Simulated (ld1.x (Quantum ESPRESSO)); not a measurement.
## PBE TM dataset for neptunium (Np), scalar-relativistic all-electron reference.

ld1.x (Quantum ESPRESSO) 7.5 input, shortened:

```
&input
   title='Np', zed=93., rel=1, dft='PBE', iswitch=3,
   config='[Rn] 5f4 6d0 7s0 7p0'
 /
 &inputp
   pseudotype=2, tm=.true., lloc=0,
   nlcc=.false.
 /
4
6P  2  1   6.00   0.00  1.60  1.60  0.0
6D  3  2   0.00   0.00  3.90  3.90  0.0
5F  4  3   4.00   0.00  1.20  1.20  0.0
6S  1  0   2.00   0.00  1.50  1.50  0.0
 &test
   configts(1)='5f4 6s2 6p6 6d0 7s0 7p0'
 /
```

All-electron outer shells of the reference configuration (PBE, scalar-relativistic, ld1.x):

| shell | level (eV) | outermost node (bohr) | outermost maximum (bohr) |
| --- | --- | --- | --- |
| 5p | -240.34 | 0.40 | 0.69 |
| 5d | -127.65 | 0.42 | 0.78 |
| 6s | -72.96 | 0.76 | 1.32 |
| 6p | -46.65 | 0.87 | 1.58 |
| 5f | -27.07 | 0.43 | 1.02 |
| 6d | -22.53 | 1.04 | 2.15 |
| 7s | -22.22 | 1.68 | 3.02 |
| 7p | -16.13 | 2.05 | 3.73 |

Calculated quality:

```
Cutoffs needed           : 140 Ry and 160 Ry (the cutoffs (Ry, on a coarse ladder) from which the occupation-weighted sum of valence levels, in a spherical-Bessel basis at the reference potential, stays within 10 and 1 mRy of its value at 400 Ry)
Ghost test               : no extra level below or beside the all-electron valence levels (p, d, f, s tested) (spherical-Bessel basis up to 400 Ry, 20 bohr box)
Largest excitation error : +167 meV (all-electron minus pseudo) for 5f3 6s2 6p6 6d2 7s2 7p0, out of 7 test configurations
```

Generation and tests took about 2.6 s on one core of a shared server CPU.
